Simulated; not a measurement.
Reactions of C2H5FTe, SMILES `CC(F)[TeH]`.

Calculated with an electronic-structure code (gas phase, PBE0-D4/def2-TZVP geometries, no zero-point term in ΔE). CCSD(T)/CBS is the MP2 limit (def2-TZVPP, def2-QZVPP) plus CCSD(T) − MP2 in def2-TZVPP, frozen cores. This one scheme is used for every species. def2 core potentials past Kr. For In, Te outer-core shells are correlated without core-valence functions, which leaves a few kJ/mol of doubt a bond. One conformer a species, not always the lowest.

Question: Order these by ΔE at CCSD(T)/CBS, lowest first. (Best estimate.)
A. `CC(F)[TeH]` + `[InH3]` → `C[CH](F)[InH2]` + H₂Te
B. `CC(F)[TeH]` + HCl → `FC(Cl)[TeH]` + CH₄
C. `CC(F)[TeH]` + `COCS` → `COCSC` + `FC[TeH]`
D. `CC(F)[TeH]` + `C[BH][InH2]` → `[InH2][BH][TeH]` + `CC(C)F`
E. `CC(F)[TeH]` + `[AlH2][NH][SiH3]` → `[SiH3][NH][AlH][TeH]` + `CCF`
F. `CC(F)[TeH]` + SiH₄ → `[SiH3][TeH]` + `CCF`
G. `CC(F)[TeH]` + `NC(F)S` → `FC(S)[TeH]` + `CC(N)F`

Answer: E (-166.0 kJ/mol), D (-116.7 kJ/mol), F (-101.0 kJ/mol), G (-16.9 kJ/mol), A (-1.7 kJ/mol), C (+13.0 kJ/mol), B (+33.1 kJ/mol).

Largest T1 diagnostic: 0.016, for `[InH2][BH][TeH]`.

Wall times of runs on species here (2 to 13 atoms): PBE0-D4/def2-TZVPP single point (21 runs), 0.2 to 4.5 s each; PBE0-D4/def2-TZVP vibrational analysis (19 runs), 1.5 s to 3.6 min each. They ran on 2 to 4 threads of various AMD EPYC, Arm Neoverse and Intel Xeon processors (where recorded). Some hosts were shared, and the program was a development build.
